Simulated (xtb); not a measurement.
O3W, singlet, geometry from GFN2-xTB (such geometries of metal compounds can be far from the true shape).

Input for xtb:
```
$ xtb mol.xyz --gfn 2 --etemp 10000 --json

# file mol.xyz
4

W      0.00000000    -0.00000000     0.00000000
O      1.55326011    -0.32437699    -0.69267094
O     -0.50238238    -0.83765245     1.42953865
O     -1.05087773     1.16202943    -0.73686771
```

Task: What does this run give for the HOMO-LUMO gap, dipole moment, partial charges in atom order, total energy (a free energy at this electronic temperature)?

Result: 
```
Item                                                                                        Result
-----------------------------------------------------------  -------------------------------------
HOMO-LUMO gap                                                                              1.94 eV
dipole moment                                                                               0.00 D
partial charges in atom order                                W1 1.10, O2 -0.37, O3 -0.37, O4 -0.37
total energy (a free energy at this electronic temperature)                            -14.6636 Eh
```
